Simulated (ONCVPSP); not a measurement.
## How hard is this C ONCV potential?

ONCVPSP 4.0.1 input, shortened (lines: element, Z, core and valence counts, functional; n l f; lmax; l rc ep ncon nbas qcut; lloc lpopt rc5 dvloc0; l nproj debl; icmod fcfact rcfact), PW91, scalar-relativistic:

```
  C 6.00    0    3  -109134      upf
    1    0    2.00
    2    0    2.00
    2    1    2.00
    2
    0    0.40    0.00    4    9   34.10
    1    2.35    0.00    4    9    4.60
    2    1.90    0.03    4    7    5.60
    4    3    0.35    0.50
    0    2    2.30
    1    2    1.60
    2    1    0.60
    0    0.00    0.00
```

Problem. For each optimised wave give the share of its norm inside rc, the residual kinetic energy above qcut (Ha) and the cutoffs (Ha) for errors of 10, 1, 0.1 and 0.01 mHa per electron.

Solution.

| wave | norm inside rc | residual KE | 10 mHa | 1 mHa | 0.1 mHa | 0.01 mHa |
| --- | --- | --- | --- | --- | --- | --- |
| 1s | 0.818 | 2.7e-07 | 308.7 | 389.6 | 455.1 | 509.8 |
| 2s | 0.023 | 5.1e-08 | 198.4 | 301.1 | 388.6 | 462.3 |
| 2p | 0.767 | 1.2e-04 | 6.8 | 8.8 | 12.0 | 45.5 |
| p projector 2 | 0.251 | 2.4e-03 | 8.9 | 12.5 | 55.5 | 64.7 |
| d projector 1 | 0.000 | 2.7e-07 | 0.0 | 0.1 | 0.3 | 1.4 |

The occupied waves need 390 Ha and 455 Ha for 1 and 0.1 mHa. Rows with under 1 % of the norm inside rc give no meaningful cutoff. Note: ghosts flagged at negative energy: p at -21.9 eV; GHOST(+) flagged for d at 21.7 eV. A true bound ghost makes a file unfit for plane-wave use. Its largest configuration-test error is +1478 meV.

Time and hardware: the ONCVPSP run behind this took 3.8 s of wall time on one thread (processor not recorded).
